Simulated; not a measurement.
Neutral lawrencium inside a hard spherical wall (all orbitals vanish at R), configuration held at [Rn] 5f14 7s2 7p1 and not refilled when levels cross. Calculated with a radial shooting solver on a logarithmic mesh with Libxc functionals: scalar-relativistic Kohn-Sham, PBEsol, spin-polarised, spherical densities, finite nucleus; open shells are filled with parallel spins first (spin-orbit coupling, left out, can overturn this in heavy ions); Fermi nuclear charge, rms radius 5.95 fm (estimated from 0.836 A^(1/3) + 0.57 fm). Eigenvalues in eV for spin up, with the zero of energy where the potential of the charges vanishes at infinity; a dash marks a level that is unbound or too diffuse for the functional's potential to be trusted. A positive occupied level is held by the wall or, in an anion where self-interaction has pushed it up, behind a barrier. The pressure on the wall is -dE/dV.

R (bohr)  E (hartree)  kinetic (hartree)    e(6p)    e(5f)   e(7s)  e(6d, empty)   e(7p)  e(6f, empty)  pressure (GPa)
free      -37483.4471          46587.248  -32.423  -14.349  -6.713        -3.086  -2.125             -               0
20        -37483.4471          46587.248  -32.422  -14.348  -6.713        -3.085  -2.124         1.059        < 0.0001
15        -37483.4469          46587.249  -32.406  -14.332  -6.700        -3.071  -2.112         1.736         0.00103
8         -37483.4216          46587.389  -31.551  -13.465  -6.095        -2.351  -1.112         5.898           0.759
6         -37483.3017          46587.963  -29.697  -11.551  -4.493        -0.643   1.884        11.284            8.79
4         -37482.3050          46591.952  -23.659   -4.966   5.115         6.721  18.415        29.486             197
3         -37479.0937          46604.463  -13.218    6.753  30.686        22.071  56.652        59.959            1740
2.5       -37473.3872          46626.127    1.354   21.711  69.773        43.506  108.97        96.321            6870
2         -37455.9107          46688.869   39.583   54.817  170.12        97.674  232.98        175.99           35800

Cost: 9 timed runs behind this took 0.3 to 0.37 s of wall time each (median 0.35 s), on one thread (processor not recorded).
